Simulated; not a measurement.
`S=[CH][GeH3]` + `[OH][AlH2]` → `[AlH2][O]C=S` + GeH₄ at 500 K and 1 bar (substitution at a C–Ge bond).

Computed with an electronic-structure code on PBE0-D4/def2-TZVP structures; ΔE is electronic, products minus reactants. CCSD(T)/CBS is the MP2 limit (def2-TZVPP, def2-QZVPP) plus CCSD(T) − MP2 in def2-TZVPP, frozen cores. This one scheme is used for every species. For Ge outer-core shells are correlated without core-valence functions, which leaves a few kJ/mol of doubt a bond. Scalar relativity is left out up to krypton. One conformer a species, not always the lowest.

```tsv
species	CCSD(T)/CBS energy (Eh)	H − E (kJ/mol)	S (J/(mol·K))
`S=[CH][GeH3]`	-2514.29743	136.4	356.5
`[OH][AlH2]`	-319.03157	95.7	286.7
`[AlH2][O]C=S`	-754.82851	127.8	372.8
GeH₄	-2078.49493	99.4	244.6
```

H − E and S are ideal-gas, rigid-rotor, harmonic terms from PBE0-D4/def2-TZVP, for one conformer and one mirror image of each species. 1 Eh = 2625.50 kJ/mol, R = 8.31446 J/(mol·K).

Q: By hand: ΔE, ΔH, ΔS and ΔG.

A: ΔE = (-754.82851) + (-2078.49493) − (-2514.29743) − (-319.03157) = 0.00556 Eh = 14.6 kJ/mol. Δ(H − E) = 127.8 + 99.4 − 136.4 − 95.7 = -4.9, so ΔH = 9.7 kJ/mol. ΔS = 372.8 + 244.6 − 356.5 − 286.7 = -25.8 J/(mol·K). ΔG = 9.7 − 500 × (-25.8)/1000 = 22.6 kJ/mol.

Q: By hand: the equilibrium constant, and the temperature at which ΔG would vanish if ΔH and ΔS stayed fixed.

A: log₁₀ K = −ΔG/(RT ln 10) = -2.4. ΔH and −TΔS have one sign here, so there is no such temperature.

TΔS isn't small against ΔH here. A doubt of 5 kJ/mol in ΔE shifts log₁₀ K by 0.5 here. Other conformers and mirror images would add mixing entropy, several J/(mol·K) or more a flexible species. These are equilibria of isolated gas molecules and say nothing of rates. Largest T1 diagnostic: 0.018 (customary marks: 0.02 for closed shells, 0.045 for open ones).

Wall times of runs on species here (5 to 7 atoms): PBE0-D4/def2-TZVPP single point (4 runs), 0.7 to 3.5 s each; PBE0-D4/def2-TZVP relaxation (4 runs), 2.5 to 96 s each; CCSD(T)/def2-TZVPP single point (4 runs), 2.8 to 64 s each; MP2/def2-QZVPP single point (2 runs), 5.5 to 23 s each; PBE0-D4/def2-TZVP vibrational analysis (4 runs), 17 s to 1.7 min each; CCSD(T)/def2-QZVPP single point (2 runs), 30 to 33 s each. They ran on 2 threads of AMD EPYC 9R45 or Arm Neoverse V1 (where recorded). Some hosts were shared, and the program was a development build.
